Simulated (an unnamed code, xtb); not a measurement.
System: LiF3 (charge -2, singlet). It need not be the lowest isomer of its formula. SMILES: [F][Li-2]([F])[F]

Atoms: Li1, F2, F3, F4. Bonds: Li1-F2, Li1-F3, Li1-F4.

Optimised bond lengths (Å) and angles (degrees) at several levels: GFN-FF with xtb; GFN2-xTB with xtb; SVWN5/def2-TZVP with the unnamed code; PBE/def2-TZVP with the unnamed code; PBE0/def2-TZVP with the unnamed code; wB97X-V/def2-TZVP with the unnamed code; MP2/def2-TZVP with the unnamed code.

| coordinate | GFN-FF | GFN2-xTB | SVWN5/def2-TZVP | PBE/def2-TZVP | PBE0/def2-TZVP | wB97X-V/def2-TZVP | MP2/def2-TZVP |
|---|---|---|---|---|---|---|---|
| Li1-F2 | 1.885 | 1.950 | 1.838 | 1.891 | 1.874 | 1.880 | 1.897 |
| F2-Li1-F3 | 120.0 | 119.9 | 120.0 | 120.0 | 120.0 | 120.0 | 120.0 |
